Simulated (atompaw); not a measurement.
Hg: variants of one PAW (atompaw) potential

Base potential:

Hg, PAW, made with atompaw 4.2.0.5 (LDA (PW92), scalar-relativistic). Core [Xe], reference 4f14 5d10 6s0.5 6p0 (charge +1.5). Waves: 6s (bound): rc 2.40 bohr; 6s channel at 2.8 Ry: rc 2.40 bohr; 6p (bound, empty): rc 2.40 bohr; 6p channel at 1.9 Ry: rc 2.40 bohr; 5d (bound): rc 1.45 bohr; 5d channel at -1.2 Ry: rc 1.45 bohr; 4f (bound): rc 1.05 bohr; 4f channel at -5.6 Ry: rc 1.05 bohr. Local part: bessel scheme, radius 1.75 bohr. Core correction: smooth core density matched at 2.30 bohr. Augmentation charge: sinc compensation charge, radius 2.35 bohr; PAW radius 2.40 bohr; waves and projectors: custom polynom vanderbiltortho.

All-electron outer shells of the reference configuration (LDA (PW92), scalar-relativistic, ld1.x):

```
shell  level (eV)  outermost node (bohr)  outermost maximum (bohr)
   5s     -132.67                   0.47                      0.82
   4f     -110.41                      –                      0.37
   5p      -80.90                   0.51                      0.93
   5d      -23.99                   0.55                      1.17
   6s      -19.37                   1.07                      2.10
   6p      -11.29                   1.26                      2.70
```

Cutoffs, loose and tight: the cutoffs (Ry, on a coarse ladder) from which the occupation-weighted sum of valence levels, in a spherical-Bessel basis at the reference potential, stays within 10 and 1 mRy of its value at 400 Ry. They see the waves, projectors and local potential, not the compensation charge or the core. A dash means not determined.

A true bound ghost makes a file unfit for plane-wave use even where its test errors are small: the radial tests pick states by their node count and pass the ghost by.

| change | outcome | cutoff, loose | cutoff, tight | bound ghosts |
| --- | --- | --- | --- | --- |
| base | generated | 230 Ry | over 300 Ry | s, p |
| local potential bessel scheme, radius 1.00 bohr | failed: atompaw: The overlap operator has at least one negative eigenvalue! | – | – | – |
| reference 4f14 5d10 6s1.75 6p0.25 | generated | 230 Ry | over 300 Ry | s, p |
| local potential troulliermartins scheme with l = 4 at 0 Ry, radius 1.75 bohr | failed: atompaw: The overlap operator has at least one negative eigenvalue! | – | – | – |
| core [Kr] 4d10 4f14 5s2, valence charge 18; reference 5p6 5d10 6s2 6p0; waves now 6s (bound): rc 2.30 bohr; 6s channel at 2.65 Ry: rc 2.45 bohr; 5p (bound): rc 1.40 bohr; 6p (bound): rc 1.80 bohr; 5d (bound): rc 2.45 bohr; 5d channel at 0.05 Ry: rc 2.45 bohr; local potential bessel scheme, radius 1.70 bohr; core correction smooth core density matched at 1.60 bohr; augmentation sinc compensation charge, radius 2.25 bohr; PAW radius 2.45 bohr; waves and projectors: custom polynom vanderbiltortho | failed: atompaw: The overlap operator has at least one negative eigenvalue! | – | – | – |
| wave 5d channel at -1.2 Ry: rc 1.45 bohr becomes 5d channel at -1.2 Ry: rc 2.32 bohr | generated | 230 Ry | over 300 Ry | s, p |
| wave 6s channel at 2.8 Ry: rc 2.40 bohr becomes 6s channel at 2.8 Ry: rc 1.56 bohr | failed: atompaw: The overlap operator has at least one negative eigenvalue! | – | – | – |
| wave 6p channel at 1.9 Ry: rc 2.40 bohr becomes 6p channel at -0.63 Ry: rc 2.40 bohr | generated | 230 Ry | over 300 Ry | s, p |
| augmentation sinc compensation charge, radius 1.74 bohr; PAW radius 2.40 bohr; waves and projectors: custom polynom vanderbiltortho | generated | 230 Ry | over 300 Ry | s, p |
| core correction smooth core density matched at 1.90 bohr | generated | 230 Ry | over 300 Ry | s, p |

What comes out with this change to the base: all radii scaled by about 1.26 (s 3.02, p 3.02, d 1.84, f 1.32 bohr); local potential bessel scheme, radius 2.20 bohr; augmentation sinc compensation charge, radius 2.96 bohr; PAW radius 3.02 bohr; waves and projectors: custom polynom vanderbiltortho; core correction smooth core density matched at 2.90 bohr?

outcome: generated; cutoff, loose: 120 Ry; cutoff, tight: 200 Ry; bound ghosts: none.

Timing: 11 timed runs behind this (4 unconverged or failed) lasted 8.8 to 21 s of wall time each (median 13 s), on one thread (processor not recorded).
